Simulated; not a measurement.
Charge is removed step by step from the 6s1/2 level of neutral polonium, starting from [Hg] 6p4. All-electron calculation, Dirac Kohn-Sham, PBE, spin-unpolarised, spherical densities, finite nucleus; open shells are shared between the two j in proportion to 2j + 1; Fermi nuclear charge, rms radius 5.5628 fm. Program: a radial shooting solver on a logarithmic mesh with Libxc functionals.

removed (e) = 0: E - E(0) (eV) 0.000; eigenvalue (eV) -16.783; E minus straight line (eV) 0.000
removed (e) = 0.25: E - E(0) (eV) 4.464; eigenvalue (eV) -18.943; E minus straight line (eV) -0.843
removed (e) = 0.5: E - E(0) (eV) 9.478; eigenvalue (eV) -21.183; E minus straight line (eV) -1.137
removed (e) = 0.75: E - E(0) (eV) 15.061; eigenvalue (eV) -23.493; E minus straight line (eV) -0.861
removed (e) = 1: E - E(0) (eV) 21.230; eigenvalue (eV) -25.863; E minus straight line (eV) 0.000

Removing the whole electron costs 21.230 eV by Delta-SCF, against 16.783 eV from minus the eigenvalue at the starting occupation. Slater's transition state (half an electron removed) gives 21.183 eV. Integrating minus the eigenvalue over the occupation (Janak's theorem) gives 21.230 eV. The mean slope of the eigenvalue, de/dn, is 9.08 eV per electron.

Time and hardware: 5 timed runs behind this needed 0.14 to 0.18 s of wall time each (median 0.15 s), on one thread (processor not recorded).
